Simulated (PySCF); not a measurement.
# Basis-set dependence of population analyses: `N#C[C@@H]([SeH])CF`

C₃H₄FNSe.
Structure used (PBE0-D3(BJ)/def2-SVP), in Å, numbered top down from 1:
```
atom  x, y, z in Å
N1    -1.784   -1.733   -0.860
C2    -0.992   -1.132   -0.269
C3     0.016   -0.360    0.439
Se4    1.825   -1.030    0.047
C5    -0.080    1.134    0.163
F6    -1.314    1.591    0.527
H7    -0.107   -0.539    1.520
H8     1.664   -0.895   -1.410
H9     0.079    1.336   -0.909
H10    0.696    1.657    0.745
```

PBE0 throughout (PySCF), one geometry, spherical d and f functions. The structure is a single PBE0-D3(BJ)/def2-SVP conformer in the gas phase; no vibrational or solvent corrections. The calculation is non-relativistic, for selenium too. The first 7 of 10 kinds of atom are listed.

Mulliken charges (e):

| basis | functions | N1 | C2 | C3 | Se4 | C5 | F6 | H7 |
| --- | --- | --- | --- | --- | --- | --- | --- | --- |
| STO-3G | 47 | -0.184 | +0.069 | -0.152 | +0.069 | -0.027 | -0.099 | +0.128 |
| pcSseg-0 | 78 | -0.351 | +0.221 | -0.764 | +0.198 | +0.091 | -0.371 | +0.358 |
| 6-31G | 80 | -0.269 | +0.233 | -0.606 | +0.233 | +0.069 | -0.328 | +0.282 |
| 6-31G* | 110 | -0.342 | +0.287 | -0.404 | -0.036 | +0.063 | -0.324 | +0.263 |
| cc-pVDZ | 117 | -0.122 | +0.039 | -0.324 | +0.032 | +0.283 | -0.223 | +0.125 |
| def2-SVP | 122 | -0.001 | -0.071 | -0.342 | +0.028 | +0.327 | -0.257 | +0.128 |
| aug-cc-pVDZ | 187 | -0.291 | -0.027 | -0.158 | +0.256 | +1.075 | -0.438 | -0.203 |
| def2-TZVP | 227 | +0.002 | -0.232 | -0.027 | -0.099 | +0.025 | -0.205 | +0.151 |
| cc-pVTZ | 249 | -0.056 | -0.064 | -0.166 | -0.016 | +0.135 | -0.204 | +0.140 |

IAO charges (e):

| basis | functions | N1 | C2 | C3 | Se4 | C5 | F6 | H7 |
| --- | --- | --- | --- | --- | --- | --- | --- | --- |
| STO-3G | 47 | -0.151 | +0.063 | -0.309 | +0.186 | -0.086 | -0.126 | +0.174 |
| pcSseg-0 | 78 | -0.213 | +0.119 | -0.292 | +0.066 | +0.019 | -0.280 | +0.208 |
| 6-31G | 80 | -0.210 | +0.116 | -0.271 | +0.063 | +0.012 | -0.288 | +0.206 |
| 6-31G* | 110 | -0.220 | +0.125 | -0.257 | +0.051 | +0.052 | -0.298 | +0.194 |
| cc-pVDZ | 117 | -0.215 | +0.119 | -0.258 | +0.053 | +0.051 | -0.301 | +0.193 |
| def2-SVP | 122 | -0.213 | +0.119 | -0.260 | +0.060 | +0.057 | -0.303 | +0.192 |
| aug-cc-pVDZ | 187 | -0.228 | +0.130 | -0.257 | +0.050 | +0.048 | -0.316 | +0.197 |
| def2-TZVP | 227 | -0.230 | +0.131 | -0.264 | +0.059 | +0.051 | -0.316 | +0.198 |
| cc-pVTZ | 249 | -0.227 | +0.129 | -0.264 | +0.057 | +0.050 | -0.313 | +0.198 |

Hirshfeld charges (e):

```tsv
basis	functions	N1	C2	C3	Se4	C5	F6	H7
STO-3G	47	-0.168	+0.026	+0.049	-0.038	+0.072	-0.069	+0.045
pcSseg-0	78	-0.197	+0.049	-0.011	+0.052	+0.034	-0.111	+0.061
6-31G	80	-0.198	+0.056	-0.009	+0.024	+0.041	-0.120	+0.073
6-31G*	110	-0.211	+0.065	-0.004	+0.004	+0.039	-0.107	+0.074
cc-pVDZ	117	-0.201	+0.058	-0.021	+0.042	+0.024	-0.095	+0.068
def2-SVP	122	-0.206	+0.065	-0.022	+0.045	+0.025	-0.102	+0.068
aug-cc-pVDZ	187	-0.212	+0.061	-0.041	+0.068	+0.016	-0.105	+0.073
def2-TZVP	227	-0.214	+0.063	-0.036	+0.059	+0.019	-0.104	+0.074
cc-pVTZ	249	-0.212	+0.064	-0.034	+0.055	+0.019	-0.101	+0.073
```

Question: Which scheme is steadiest as the basis changes?

Answer: Largest range over the bases for any column: Hirshfeld 0.11 e, IAO 0.19 e, Mulliken 1.10 e. Hirshfeld charges move least and Mulliken charges most, counted in e. Without the minimal STO-3G basis the ranges are Hirshfeld 0.06, IAO 0.04, Mulliken 1.05 e.

Question: How much do the charges still move between the two largest bases, def2-TZVP and cc-pVTZ?

Answer: At most, over all atoms: Mulliken 0.168 e, IAO 0.003 e, Hirshfeld 0.004 e.

Question: What do the same runs give for the total energy, the frontier levels and the dipole moment?

Answer: 
```csv
basis,energy (Eh),HOMO (eV),LUMO (eV),μ (D)
STO-3G,-2642.0903,-4.87,2.62,2.66
pcSseg-0,-2668.9185,-7.68,-1.04,3.93
6-31G,-2671.8030,-7.55,-1.02,3.69
6-31G*,-2671.9487,-7.44,-1.00,3.58
cc-pVDZ,-2672.2447,-7.43,-0.93,3.63
def2-SVP,-2671.7599,-7.46,-0.96,3.73
aug-cc-pVDZ,-2672.2684,-7.60,-1.31,3.90
def2-TZVP,-2672.3660,-7.60,-1.21,3.91
cc-pVTZ,-2672.3987,-7.58,-1.18,3.83
```

The dipole is fixed by the density alone, so its range of 1.27 D shows that the density itself changes with the basis, not only its division among atoms.

Cost: 9 timed runs behind this (inputs of 10 atoms) needed 3.9 to 35 s of wall time each (median 11 s), on one thread (processor not recorded). Among them: PBE0/STO-3G NMR shielding, 3.9 s; PBE0/6-31G NMR shielding, 7.7 s; PBE0/6-31G* NMR shielding, 10 s; PBE0/cc-pVDZ NMR shielding, 12 s; PBE0/aug-cc-pVDZ NMR shielding, 20 s; PBE0/cc-pVTZ NMR shielding, 35 s. This isn't a like-for-like benchmark.
